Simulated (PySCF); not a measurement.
PySCF input file for CH6O3Si2, SMILES O[SiH2]C([SiH2]O)=O, r2SCAN/def2-TZVP. Geometry: ωB97X-D3(BJ)/def2-SVP. The structure was generated by enumeration, and PubChem lists no compound with its InChIKey, so it may never have been made. One conformer was computed; it need not be the lowest.

```python
import numpy as np
from pyscf import gto, scf, dft, lo
from pyscf.data import radii
from pyscf.prop.polarizability import rks as pol

mol = gto.M(
    atom='''
    O     0.00000000    0.00000000    1.34478819
    C     0.00000000    0.00000000    0.11269554
    Si   -1.76547319    0.00000000   -0.67390446
    O    -2.74941138   -0.00000000    0.66128502
    Si    1.76547319    0.00000000   -0.67390446
    O     2.74941137   -0.00000000    0.66128503
    H    -1.93404071    1.21344845   -1.51960831
    H    -1.93404070   -1.21344846   -1.51960830
    H    -2.20673335    0.00000000    1.46635948
    H     1.93404072   -1.21344846   -1.51960831
    H     1.93404071    1.21344845   -1.51960831
    H     2.20673335   -0.00000000    1.46635948
    ''',
    basis='def2-TZVP',
    charge=0,
    spin=0,
    symmetry=True,
    max_memory=1600,
    verbose=4,
)
mf = dft.RKS(mol, xc='r2scan').density_fit(auxbasis='def2-universal-jkfit')
mf.grids.level = 4
mf.conv_tol = 1e-10
mf.max_cycle = 100
mf.kernel()
mf.analyze()

# [left out here: the lines that compute and print the populations, bond orders and multipoles]
```

Output:

```
PySCF version 2.14.0

[INPUT] verbose = 4
[INPUT] num. atoms = 12
[INPUT] num. electrons = 64
[INPUT] charge = 0
[INPUT] spin (= nelec alpha-beta = 2S) = 0
[INPUT] symmetry True subgroup None
[INPUT] Mole.unit = angstrom
[INPUT] Symbol           X                Y                Z      unit          X                Y                Z       unit  Magmom
[INPUT]  1 O      0.000000000000   0.000000000000   1.344788190000 AA    0.000000000000   0.000000000000   2.541281374650 Bohr   0.0
[INPUT]  2 C      0.000000000000   0.000000000000   0.112695540000 AA    0.000000000000   0.000000000000   0.212963706060 Bohr   0.0
[INPUT]  3 Si    -1.765473190000   0.000000000000  -0.673904460000 AA   -3.336260809362   0.000000000000  -1.273494863523 Bohr   0.0
[INPUT]  4 O     -2.749411380000   0.000000000000   0.661285020000 AA   -5.195634511962   0.000000000000   1.249647578078 Bohr   0.0
[INPUT]  5 Si     1.765473190000   0.000000000000  -0.673904460000 AA    3.336260809362   0.000000000000  -1.273494863523 Bohr   0.0
[INPUT]  6 O      2.749411370000   0.000000000000   0.661285030000 AA    5.195634493065   0.000000000000   1.249647596975 Bohr   0.0
[INPUT]  7 H     -1.934040710000   1.213448450000  -1.519608310000 AA   -3.654807255659   2.293085236778  -2.871643522513 Bohr   0.0
[INPUT]  8 H     -1.934040700000  -1.213448460000  -1.519608300000 AA   -3.654807236762  -2.293085255675  -2.871643503616 Bohr   0.0
[INPUT]  9 H     -2.206733350000   0.000000000000   1.466359480000 AA   -4.170121661444   0.000000000000   2.771017817360 Bohr   0.0
[INPUT] 10 H      1.934040720000  -1.213448460000  -1.519608310000 AA    3.654807274557  -2.293085255675  -2.871643522513 Bohr   0.0
[INPUT] 11 H      1.934040710000   1.213448450000  -1.519608310000 AA    3.654807255659   2.293085236778  -2.871643522513 Bohr   0.0
[INPUT] 12 H      2.206733350000   0.000000000000   1.466359480000 AA    4.170121661444   0.000000000000   2.771017817360 Bohr   0.0

nuclear repulsion = 360.025982664149
point group symmetry = C2v
symmetry origin: [-1.77161825e-09 -5.90539409e-10  2.95269566e-10]
symmetry axis x: [ 1.00000000e+00 -1.06896289e-10  6.33708004e-10]
symmetry axis y: [ 1.06896289e-10  1.00000000e+00 -4.35700818e-10]
symmetry axis z: [-6.33708004e-10  4.35701093e-10  1.00000000e+00]
num. orbitals of irrep A1 = 85
num. orbitals of irrep A2 = 35
num. orbitals of irrep B1 = 71
num. orbitals of irrep B2 = 43
number of shells = 94
number of NR pGTOs = 358
number of NR cGTOs = 234
basis = def2-TZVP
ecp = {}


[settings echo left out]
init E= -846.713737039574
HOMO (B1) = -0.276498032408369  LUMO (B2) = -0.16256696537515  gap/eV = 3.10022
cycle= 1 E= -846.093773993235  delta_E= 0.62  |g|= 1.28  |ddm|= 2.76
HOMO (B1) = -0.120399958473496  LUMO (B2) = -0.0533181988383848  gap/eV = 1.82539
cycle= 2 E= -844.40824245183  delta_E= 1.69  |g|= 3.11  |ddm|=  2.6
HOMO (B1) = -0.216254394227683  LUMO (B2) = -0.109156167673805  gap/eV = 2.91429
cycle= 3 E= -846.336412815971  delta_E= -1.93  |g|= 0.459  |ddm|= 2.22
HOMO (B1) = -0.21002186320235  LUMO (B2) = -0.115340983081137  gap/eV = 2.57640
cycle= 4 E= -846.366859326859  delta_E= -0.0304  |g|= 0.303  |ddm|= 0.388
HOMO (B1) = -0.226350030900335  LUMO (B2) = -0.129114142290528  gap/eV = 2.64592
cycle= 5 E= -846.383084426018  delta_E= -0.0162  |g|= 0.0572  |ddm|= 0.173
HOMO (B1) = -0.218739002340072  LUMO (B2) = -0.120648644417646  gap/eV = 2.66917
cycle= 6 E= -846.38384928603  delta_E= -0.000765  |g|= 0.0165  |ddm|= 0.0533
HOMO (B1) = -0.220925642249313  LUMO (B2) = -0.123045739478605  gap/eV = 2.66345
cycle= 7 E= -846.383920424908  delta_E= -7.11e-05  |g|= 0.00479  |ddm|= 0.0198
HOMO (B1) = -0.220607608399249  LUMO (B2) = -0.122606661392817  gap/eV = 2.66674
cycle= 8 E= -846.383926209742  delta_E= -5.78e-06  |g|= 0.00074  |ddm|= 0.00411
HOMO (B1) = -0.220621060147927  LUMO (B2) = -0.122626493862532  gap/eV = 2.66657
cycle= 9 E= -846.383926307668  delta_E= -9.79e-08  |g|= 0.000154  |ddm|= 0.000644
HOMO (B1) = -0.220644819282576  LUMO (B2) = -0.122644683719582  gap/eV = 2.66672
cycle= 10 E= -846.383926312481  delta_E= -4.81e-09  |g|= 3.14e-05  |ddm|= 0.000166
HOMO (B1) = -0.220641479249892  LUMO (B2) = -0.122642044773319  gap/eV = 2.66670
cycle= 11 E= -846.383926312692  delta_E= -2.11e-10  |g|= 3.85e-06  |ddm|= 2.87e-05
HOMO (B1) = -0.22064133340664  LUMO (B2) = -0.122641897127291  gap/eV = 2.66670
cycle= 12 E= -846.383926312695  delta_E= -3.18e-12  |g|= 4.99e-07  |ddm|= 2.71e-06
HOMO (B1) = -0.220641272703226  LUMO (B2) = -0.122641848442997  gap/eV = 2.66670
Extra cycle  E= -846.383926312694  delta_E= 1.14e-12  |g|= 7.31e-07  |ddm|= 1.04e-06
converged SCF energy = -846.383926312694
**** SCF Summaries ****
Total Energy =                        -846.383926312693575
Nuclear Repulsion Energy =             360.025982664149467
One-electron Energy =                -1885.453379722333921
Two-electron Energy =                  679.043470745490822
Two-electron Coulomb Energy =          754.242651522373194
[...]
pop of  2 Si 2pz          1.99989
pop of  2 Si 3px          0.59575
pop of  2 Si 3py          0.85419
pop of  2 Si 3pz          0.61512
pop of  2 Si 4px          0.00946
pop of  2 Si 4py          0.01168
pop of  2 Si 4pz          0.01065
pop of  2 Si 5px          0.00146
pop of  2 Si 5py          0.00027
pop of  2 Si 5pz          0.00106
pop of  2 Si 6px          0.00008
pop of  2 Si 6py          0.00003
pop of  2 Si 6pz          0.00009
pop of  2 Si 3dxy         0.00521
pop of  2 Si 3dyz         0.01851
pop of  2 Si 3dz^2        0.00838
pop of  2 Si 3dxz         0.00490
pop of  2 Si 3dx2-y2      0.00832
pop of  2 Si 4dxy         0.00067
pop of  2 Si 4dyz         0.00281
pop of  2 Si 4dz^2        0.00116
pop of  2 Si 4dxz         0.00317
pop of  2 Si 4dx2-y2      0.00254
pop of  2 Si 4f-3         0.00023
pop of  2 Si 4f-2         0.00007
pop of  2 Si 4f-1         0.00086
pop of  2 Si 4f+0         0.00036
pop of  2 Si 4f+1         0.00052
pop of  2 Si 4f+2         0.00135
pop of  2 Si 4f+3         0.00017
pop of  3 O 1s            1.99995
pop of  3 O 2s            1.64891
pop of  3 O 3s            0.00189
pop of  3 O 4s            0.00106
pop of  3 O 5s            0.00006
pop of  3 O 2px           1.73712
pop of  3 O 2py           1.88050
pop of  3 O 2pz           1.44796
pop of  3 O 3px           0.00343
pop of  3 O 3py           0.00613
pop of  3 O 3pz           0.00374
pop of  3 O 4px           0.00119
pop of  3 O 4py           0.00042
pop of  3 O 4pz           0.00116
pop of  3 O 3dxy          0.00283
pop of  3 O 3dyz          0.00013
pop of  3 O 3dz^2         0.00119
pop of  3 O 3dxz          0.00515
pop of  3 O 3dx2-y2       0.00374
pop of  3 O 4dxy          0.00032
pop of  3 O 4dyz          0.00007
pop of  3 O 4dz^2         0.00024
pop of  3 O 4dxz          0.00041
pop of  3 O 4dx2-y2       0.00045
pop of  3 O 4f-3          0.00005
pop of  3 O 4f-2          0.00000
pop of  3 O 4f-1          0.00014
pop of  3 O 4f+0          0.00016
pop of  3 O 4f+1          0.00049
pop of  3 O 4f+2          0.00009
pop of  3 O 4f+3          0.00008
pop of  4 Si 1s           1.99998
pop of  4 Si 2s           1.99976
pop of  4 Si 3s           1.00630
pop of  4 Si 4s           0.00479
pop of  4 Si 5s           0.00024
pop of  4 Si 2px          1.99989
pop of  4 Si 2py          1.99990
pop of  4 Si 2pz          1.99989
pop of  4 Si 3px          0.59575
pop of  4 Si 3py          0.85419
pop of  4 Si 3pz          0.61512
pop of  4 Si 4px          0.00946
pop of  4 Si 4py          0.01168
pop of  4 Si 4pz          0.01065
pop of  4 Si 5px          0.00146
pop of  4 Si 5py          0.00027
pop of  4 Si 5pz          0.00106
pop of  4 Si 6px          0.00008
pop of  4 Si 6py          0.00003
pop of  4 Si 6pz          0.00009
pop of  4 Si 3dxy         0.00521
pop of  4 Si 3dyz         0.01851
pop of  4 Si 3dz^2        0.00838
pop of  4 Si 3dxz         0.00490
pop of  4 Si 3dx2-y2      0.00832
pop of  4 Si 4dxy         0.00067
pop of  4 Si 4dyz         0.00281
pop of  4 Si 4dz^2        0.00116
pop of  4 Si 4dxz         0.00317
pop of  4 Si 4dx2-y2      0.00254
pop of  4 Si 4f-3         0.00023
pop of  4 Si 4f-2         0.00007
pop of  4 Si 4f-1         0.00086
pop of  4 Si 4f+0         0.00036
pop of  4 Si 4f+1         0.00052
pop of  4 Si 4f+2         0.00135
pop of  4 Si 4f+3         0.00017
pop of  5 O 1s            1.99995
pop of  5 O 2s            1.64891
pop of  5 O 3s            0.00189
pop of  5 O 4s            0.00106
pop of  5 O 5s            0.00006
pop of  5 O 2px           1.73712
pop of  5 O 2py           1.88050
pop of  5 O 2pz           1.44796
pop of  5 O 3px           0.00343
pop of  5 O 3py           0.00613
pop of  5 O 3pz           0.00374
pop of  5 O 4px           0.00119
pop of  5 O 4py           0.00042
pop of  5 O 4pz           0.00116
pop of  5 O 3dxy          0.00283
pop of  5 O 3dyz          0.00013
pop of  5 O 3dz^2         0.00119
pop of  5 O 3dxz          0.00515
pop of  5 O 3dx2-y2       0.00374
pop of  5 O 4dxy          0.00032
pop of  5 O 4dyz          0.00007
pop of  5 O 4dz^2         0.00024
pop of  5 O 4dxz          0.00041
pop of  5 O 4dx2-y2       0.00045
pop of  5 O 4f-3          0.00005
pop of  5 O 4f-2          0.00000
pop of  5 O 4f-1          0.00014
pop of  5 O 4f+0          0.00016
pop of  5 O 4f+1          0.00049
pop of  5 O 4f+2          0.00009
pop of  5 O 4f+3          0.00008
pop of  6 H 1s            1.09559
pop of  6 H 2s            0.00402
pop of  6 H 3s            0.00116
pop of  6 H 2px           0.00028
pop of  6 H 2py           0.00317
pop of  6 H 2pz           0.00130
pop of  7 H 1s            1.09559
pop of  7 H 2s            0.00402
pop of  7 H 3s            0.00116
pop of  7 H 2px           0.00028
pop of  7 H 2py           0.00317
pop of  7 H 2pz           0.00130
pop of  8 H 1s            0.62551
pop of  8 H 2s            0.00831
pop of  8 H 3s            0.00586
pop of  8 H 2px           0.00141
pop of  8 H 2py           0.00177
pop of  8 H 2pz           0.00081
pop of  9 H 1s            1.09559
pop of  9 H 2s            0.00402
pop of  9 H 3s            0.00116
pop of  9 H 2px           0.00028
pop of  9 H 2py           0.00317
pop of  9 H 2pz           0.00130
pop of  10 H 1s           1.09559
pop of  10 H 2s           0.00402
pop of  10 H 3s           0.00116
pop of  10 H 2px          0.00028
pop of  10 H 2py          0.00317
pop of  10 H 2pz          0.00130
pop of  11 H 1s           0.62551
pop of  11 H 2s           0.00831
pop of  11 H 3s           0.00586
pop of  11 H 2px          0.00141
pop of  11 H 2py          0.00177
pop of  11 H 2pz          0.00081
 [note: PySCF takes these on meta-Lowdin orbitals]
 ** Mulliken atomic charges  **
charge of    0O =     -0.39036
charge of    1C =     -0.06248
charge of    2Si =      0.83017
charge of    3O =     -0.74908
charge of    4Si =      0.83017
charge of    5O =     -0.74908
charge of    6H =     -0.10551
charge of    7H =     -0.10551
charge of    8H =      0.35634
charge of    9H =     -0.10551
charge of   10H =     -0.10551
charge of   11H =      0.35634
Dipole moment(X, Y, Z, Debye): -0.00000, -0.00000, -0.99412
Mulliken charges [-0.3654  0.0505  0.4405 -0.5473  0.4405 -0.5473 -0.0373 -0.0373  0.3388
 -0.0373 -0.0373  0.3388] spin [0. 0. 0. 0. 0. 0. 0. 0. 0. 0. 0. 0.]
lowdin charges [ 0.0977 -0.479   0.2075 -0.1314  0.2075 -0.1314 -0.0353 -0.0353  0.1852
 -0.0353 -0.0353  0.1852] spin [0. 0. 0. 0. 0. 0. 0. 0. 0. 0. 0. 0.]
meta_lowdin charges [-0.3904 -0.0625  0.8302 -0.7491  0.8302 -0.7491 -0.1055 -0.1055  0.3563
 -0.1055 -0.1055  0.3563] spin [0. 0. 0. 0. 0. 0. 0. 0. 0. 0. 0. 0.]
IAO charges [-0.3839 -0.1454  0.9783 -0.8016  0.9783 -0.8016 -0.1417 -0.1417  0.3712
 -0.1417 -0.1417  0.3712] spin [0. 0. 0. 0. 0. 0. 0. 0. 0. 0. 0. 0.]
bond order O1-C2: Mayer 1.766, Wiberg (Lowdin) 2.607
bond order O1-Si3: Mayer 0.066, Wiberg (Lowdin) 0.221
bond order C2-Si3: Mayer 0.918, Wiberg (Lowdin) 1.052
bond order Si3-O4: Mayer 1.218, Wiberg (Lowdin) 1.699
bond order O1-Si5: Mayer 0.066, Wiberg (Lowdin) 0.221
bond order C2-Si5: Mayer 0.918, Wiberg (Lowdin) 1.052
bond order Si3-Si5: Mayer 0.018, Wiberg (Lowdin) 0.102
bond order Si5-O6: Mayer 1.218, Wiberg (Lowdin) 1.699
bond order Si3-H7: Mayer 0.920, Wiberg (Lowdin) 0.924
bond order Si3-H8: Mayer 0.920, Wiberg (Lowdin) 0.924
bond order Si3-H9: Mayer 0.031, Wiberg (Lowdin) 0.117
bond order O4-H9: Mayer 0.841, Wiberg (Lowdin) 0.982
bond order Si5-H10: Mayer 0.920, Wiberg (Lowdin) 0.924
bond order Si5-H11: Mayer 0.920, Wiberg (Lowdin) 0.924
bond order Si5-H12: Mayer 0.031, Wiberg (Lowdin) 0.117
bond order O6-H12: Mayer 0.841, Wiberg (Lowdin) 0.982
dipole / D [-0.     -0.     -0.9941] traceless quadrupole (Buckingham) / D A [[-11.767   -0.      -0.    ]
 [ -0.       4.1805   0.    ]
 [ -0.       0.       7.5865]]
ESP charges [-0.3126  0.0077  0.5678 -0.5659  0.5678 -0.5659 -0.1078 -0.1078  0.3662
 -0.1078 -0.1078  0.3662]
Isotropic polarizability 73.8334840032
Polarizability anisotropy 25.511428891
```

The run converged.
